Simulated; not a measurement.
The silver ion Ag3+, 44 electrons, occupied as [Ar] 3d10 4s2 4p5 4d8 5d1 (not the ground configuration). All-electron calculation, Dirac Kohn-Sham, exchange-only B88, spin-unpolarised, spherical densities, finite nucleus; open shells fill j = l - 1/2 first; Fermi nuclear charge, rms radius 4.5454 fm. Program: a radial shooting solver on a logarithmic mesh with Libxc functionals.

Normalised radial functions P(r) = r R(r) (large component), r in bohr:

```
   r/bohr * 3d5/2, o 4s1/2, + 5d5/2 (the largest magnitude, 1.71, reaches the edge; | marks zero, & curves that meet)
 0.002991                             & o
 0.004021                             & o
 0.005407                             &  o
 0.007269                             &  o
 0.009695                             &   o
  0.01303                             &   o
  0.01752                             &   o
  0.02356                             &  o
  0.03168                             +*o
  0.04259                            o+ *
  0.05726                         o   +   *
  0.07637                      o      |+    *
   0.1027                      o      |+         *
    0.138                          o  | +              *
   0.1856                             |  +o                  *
   0.2495                             |  +      o                *
   0.3355                             | +      o                *
   0.4511                            &|                   *
   0.6016               o          +  |           *
   0.8088         o              +    |    *
    1.087              o          +   |*
    1.462                     o       &
    1.966                           o *   +
    2.643                             &        +
    3.553                             &        +
    4.739                             &      +
    6.372                             &  +
    8.566                             &+
    11.52                             &
```

3d5/2: eigenvalue -406.13 eV, 0 radial nodes, <r> = 0.347 bohr, 90 % of the charge inside 0.549 bohr. 4s1/2: eigenvalue -142.75 eV, 3 radial nodes at r = 0.0391, 0.157, 0.438 bohr, <r> = 0.899 bohr, 90 % of the charge inside 1.30 bohr. 5d5/2 (empty): eigenvalue -16.128 eV, 2 radial nodes at r = 0.421, 1.50 bohr, <r> = 3.61 bohr, 90 % of the charge inside 5.22 bohr.

The run behind this took 0.17 s of wall time on one thread (processor not recorded).
